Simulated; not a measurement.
Reactions of `[BH2][GeH]([F])[GaH2]`.

Calculated with an electronic-structure code (gas phase, PBE0-D4/def2-TZVP geometries, no zero-point term in ΔE). CCSD(T)/CBS is the MP2 limit (def2-TZVPP, def2-QZVPP) plus CCSD(T) − MP2 in def2-TZVPP, frozen cores. This one scheme is used for every species, atoms too. For atomizations the MP2-based limit and the directly extrapolated one differ by several kJ/mol either way, and by 10 to 25 for some Ge, Se and Sn compounds, so smaller differences from it don't rank the levels. Double bonds are as drawn, so ΔE can hold a change between cis and trans. DFT in def2-TZVPP. No spin–orbit coupling; open shells (•) take unrestricted orbitals. Spin–orbit coupling would lower the free atoms: a little for B, F; clearly for Ga, Ge. Bonds to Ga, Ge, Se are less sure, by a few kJ/mol each and by 10 to 20 or more in all where they break to atoms, as the def2 sets lack core-valence functions. Scalar relativity is left out up to krypton. Each species was taken in one conformer, which may not be the lowest. Close contacts that the SMILES don't draw, and that count in the energies: F···B 1.81 Å in `B/C=C(/B)CF`.

| reaction | HF/CBS(def2) (kJ/mol) | ωB97X-V (kJ/mol) |
| --- | --- | --- |
| `[BH2][GeH]([F])[GaH2]` + `B/C=C/CF` → `B/C=C(/B)CF` + `[F][GeH2][GaH2]` | -14 | -35 |
| `[BH2][GeH]([F])[GaH2]` + `N[SiH2]BF` → `N[SiH]([GaH2])BF` + `[BH2][GeH2][F]` | 26 | 20 |
| `[BH2][GeH]([F])[GaH2]` + `C[SeH]` → `C[Se][GaH2]` + `[BH2][GeH2][F]` | -83 | -74 |
| `[BH2][GeH]([F])[GaH2]` → `[BH2][GaH2]` + `[F][GeH]` | 135 | 159 |
| `[BH2][GeH]([F])[GaH2]` + H₂ → `[BH2][GeH2][F]` + `[GaH3]` | -11 | 16 |
| `[BH2][GeH]([F])[GaH2]` + H₂Se → `[GaH2][SeH]` + `[BH2][GeH2][F]` | -93 | -79 |
| `[BH2][GeH]([F])[GaH2]` + H₂ → `[F][GeH2][GaH2]` + BH₃ | -50 | -21 |
| `[BH2][GeH]([F])[GaH2]` + `C[SiH2]N` → `BN[SiH2]C` + `[F][GeH2][GaH2]` | -152 | -147 |
| `[BH2][GeH]([F])[GaH2]` → B• + F• + Ga• + Ge• + 5 H• | 1874 | 2525 |
| `[BH2][GeH]([F])[GaH2]` + `NB1CS1` → `[GaH2][NH]B1CS1` + `[BH2][GeH2][F]` | -26 | -16 |

Give the CCSD(T)/CBS values in the same order. (Best estimate.)

Computed: -28, 22, -76, 159, 27, -78, -12, -142, 2510, -18 kJ/mol.

Largest T1 diagnostic: 0.014, for `[F][GeH]`.

Wall-clock times of runs on species here (2 to 13 atoms): PBE0-D4/def2-TZVPP single point (20 runs), 0.05 to 5.5 s each on 2 to 4 threads; CCSD(T)/def2-QZVPP single point (7 runs), 0.15 to 29 s each on 2 threads, plus one NVIDIA H100 GPU for 2 of the runs; PBE0-D4/def2-TZVP relaxation (20 runs), 0.15 s to 2.7 min each on 2 to 4 threads, plus one NVIDIA H100 GPU for one of the runs; PBE0-D4/def2-TZVP vibrational analysis (18 runs), 0.15 s to 3.8 min each on 2 to 4 threads, plus one NVIDIA H100 GPU for one of the runs. They ran on various AMD EPYC, Arm Neoverse and Intel Xeon processors (where recorded). Some hosts and some GPUs were shared, and the program was a development build.
